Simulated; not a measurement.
Consider the cleavage of the Si–Si bond: `C[Si]([SiH3])(Cl)Cl` + `OB(Cl)Cl` → `[SiH3]OB(Cl)Cl` + `C[SiH](Cl)Cl`.

Calculated with an electronic-structure code (gas phase, PBE0-D4/def2-TZVP geometries, no zero-point term in ΔE). CCSD(T)/CBS adds triple-zeta CCSD(T) − MP2 to the extrapolated MP2 energy (def2 sets, frozen cores). This one scheme is used for every species. Functionals use def2-TZVPP. HSE06 is defined as in plane-wave codes. Each species was taken in one conformer, which may not be the lowest.

```csv
level,ΔE (kJ/mol),difference from CCSD(T)/CBS
LDA (SPW92),-64.2,24.8
BLYP-D4,-80.2,8.8
r2SCAN-D4,-80.8,8.2
PBE0-D4,-69.2,19.8
HSE06-D4,-69.0,20.0
PBE-QIDH,-84.2,4.8
BLYP,-84.2,4.8
CCSD/def2-TZVPP,-92.9,-3.9
CCSD(T)/def2-TZVPP,-89.1,-0.1
HF/def2-QZVPP,-118.3,-29.3
CCSD(T)/CBS,-89.0,0
```

Largest T1 diagnostic among the species: 0.012.

In def2-TZVPP, CCSD(T) changes the Hartree–Fock value by +26.6 kJ/mol (the triples alone add +3.8 kJ/mol) and MP2 changes it by +20.7 kJ/mol. At CCSD(T), def2-SVP lies +7.9 kJ/mol from the extrapolated value and def2-TZVPP −0.1 kJ/mol. From PBE to PBE0 (25 % exact exchange), in def2-TZVPP and without D4, ΔE moves by −8.4 kJ/mol.

CCSD(T)/CBS has its own doubt, a few kJ/mol and more with outer-core shells, so smaller differences from it don't rank the levels.

Wall-clock times of runs on species here (5 to 11 atoms): BLYP-D4/def2-TZVPP single point (4 runs), 1.4 to 2.7 s each; PBE0-D4/def2-TZVP vibrational analysis (4 runs), 54 s to 3.2 min each. They ran on 2 to 4 threads of AMD EPYC 7R13 or Arm Neoverse V2 (where recorded). Some hosts were shared, and the program was a development build.
